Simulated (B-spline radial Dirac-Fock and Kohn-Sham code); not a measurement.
## 2s emission of Ac⁴⁺

System: Ac⁴⁺, configuration 1s2 2s2 2p6 3s2 3p6 3d10 4s2 4p6 4d10 4f14 5s2 5p6 5d10 6s2 6p5.

Input of the calculation (task.json; shells as n, l, electrons):

```json
{"items": [{
  "Z": 89,
  "q": 4,
  "cfg": [[1, 0, 2], [2, 0, 2], [2, 1, 6], [3, 0, 2], [3, 1, 6], [3, 2, 10], [4, 0, 2], [4, 1, 6], [4, 2, 10], [4, 3, 14], [5, 0, 2], [5, 1, 6], [5, 2, 10], [6, 0, 2], [6, 1, 5]],
  "A": 227,
  "rrms": 5.6697,
  "do": ["binding", "quiet", "decay"],
  "holes": ["K", "L1", "L2", "L3", "M1", "M2", "M3", "M4", "M5", "N1", "N2", "N3", "N4", "N5", "N6", "N7"]
}]}
```

Run with: `python xray_run.py task.json out`

The computed values come from a radial B-spline solver: one-electron (LDA, Dirac) transition rates at Dirac-Fock energies.

```
       line  multipole  energy (eV)  width (meV)  share (%)
      L1-L2         E1        770.2        0.274     0.0132
      L1-L3         E1       3982.0         95.6       4.61
Lβ4 (L1-M2)         E1      15189.7          713       34.4
Lβ3 (L1-M3)         E1      15929.9          673       32.5
      L1-M4         E2      16480.8         30.8       1.49
      L1-M5         E2      16631.3         46.0       2.22
Lγ2 (L1-N2)         E1      18731.4          190       9.15
Lγ3 (L1-N3)         E1      18922.6          202       9.72
      L1-N4         E2      19171.8         4.97      0.240
      L1-N5         E2      19207.2         7.96      0.384
      L1-O2         E1      19634.9         44.4       2.14
Lγ4 (L1-O3)         E1            –         47.8       2.31
      L1-O4         E2      19769.0        0.853     0.0411
      L1-O5         E2      19775.3         1.38     0.0666
      L1-P2         E1      19834.1         7.20      0.347
      L1-P3         E1      19842.1         7.77      0.375
```

The listed lines hold 100.0 % of the radiative rate. A dash stands for an energy that rests on an unreliable hole state. The radiative width is 2.07 eV in the length form and 2.09 eV in the velocity form; the two differ because the transition energies are not eigenvalue differences of the potential that gave the orbitals.
